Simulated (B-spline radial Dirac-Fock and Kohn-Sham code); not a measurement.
# Es⁸⁰⁺: scattering cross sections and density moments

System: einsteinium as Es⁸⁰⁺ in the configuration [Ar] 3d1.

Input file task.json (cfg lists n, l and occupation; rrms is the nuclear radius in fm):

```json
{"items": [{
  "Z": 99,
  "q": 80,
  "cfg": [[1, 0, 2], [2, 0, 2], [2, 1, 6], [3, 0, 2], [3, 1, 6], [3, 2, 1]],
  "A": 252,
  "rrms": 5.8505,
  "do": ["scatter"],
  "s": [0.0, 0.05, 0.1, 0.15, 0.2, 0.25, 0.3, 0.35, 0.4, 0.45, 0.5, 0.6, 0.7, 0.8, 0.9, 1.0, 1.1, 1.2, 1.4, 1.6, 1.8, 2.0, 2.5, 3.0, 3.5, 4.0, 5.0, 6.0],
  "pz": [0, 0.1, 0.2, 0.3, 0.4, 0.5, 0.6, 0.8, 1.0, 1.2, 1.4, 1.6, 1.8, 2.0, 2.5, 3.0, 4.0, 5.0, 7.0, 10.0, 15.0, 20.0, 30.0, 40.0, 60.0, 100.0],
  "hv_scatter": [1000, 2000, 5000, 8047.8, 17479.3, 200000, 500000, 1000000]
}]}
```

Run with: `python xray_run.py task.json out`

These are calculated numbers from a B-spline atomic structure program; the model is Dirac-Fock densities.

* Sum of ⟨r⟩: 1.540 bohr
* Sum of ⟨r²⟩: 0.1890 bohr²
* Sum of ⟨1/r⟩: 635.16 per bohr
* Langevin diamagnetic susceptibility: -0.150 × 10⁻⁶ cm³/mol
* Lamb shielding (α²/3)Σ⟨1/r⟩: 11270 ppm

Coherent scattering is the Thomson cross section weighted by f₀², without anomalous dispersion; incoherent scattering is Klein-Nishina weighted by S. The Lamb formula is the non-relativistic shielding expression. Electron correlation is left out. A dash stands where the photon energy is too low for the impulse approximation behind that column.

```tsv
hν (keV)	coherent (b)	incoherent (b)	incoherent per electron (b)
1	240.0	–	–
2	239.7	–	–
5	237.3	–	–
8.0478	232.9	–	–
17.4793	209.3	–	–
200	17.94	5.590	0.294
500	3.872	4.874	0.257
1000	1.084	3.808	0.200
```

Incoherent scattering overtakes coherent scattering between 200 and 500 keV.
